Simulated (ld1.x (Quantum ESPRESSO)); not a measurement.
LDA (PZ) ultrasoft dataset for zirconium, fully relativistic all-electron reference.

- Element: zirconium
- Generator: ld1.x (Quantum ESPRESSO) 7.5
- Type: ultrasoft
- Functional: LDA (PZ)
- Relativity: fully relativistic
- Frozen core: [Ar] 3d10
- Valence charge: 12
- Reference configuration: 4s2 4p6 4d2 5s1.5 5p0 (charge +0.5)
- Partial waves: 4s (bound): rcut 2.05, rcutus 2.35 bohr; 5s (bound): rcut 2.05, rcutus 2.35 bohr; 4p (bound): rcut 1.80, rcutus 2.20 bohr; 5p (bound, empty): rcut 1.80, rcutus 2.20 bohr; 4d (bound): rcut 2.80, rcutus 3.20 bohr; 4d channel at 4.25 Ry: rcut 2.80, rcutus 3.20 bohr
- Local potential: all-electron potential smoothed inside 2.35 bohr (lloc = -1)
- Core correction: none
- Augmentation charge: built from norm-conserving waves at rcut, not smoothed further

Open shells are filled in proportion to 2j + 1 (rel_dist='average').

(1) Is a potential produced?

Answers

(1) No. ld1.x (Quantum ESPRESSO) 7.5 stopped with "run_pseudo: Errors in PS-KS equation": the pseudo-atom solver did not find the valence states with the expected number of nodes, which is the usual sign of a ghost state. Before that it printed "Warning: n=1, l=0 expected 0 nodes, found 1".

Cost: the calculation behind this lasted 1.9 s of wall time on one thread (processor not recorded).
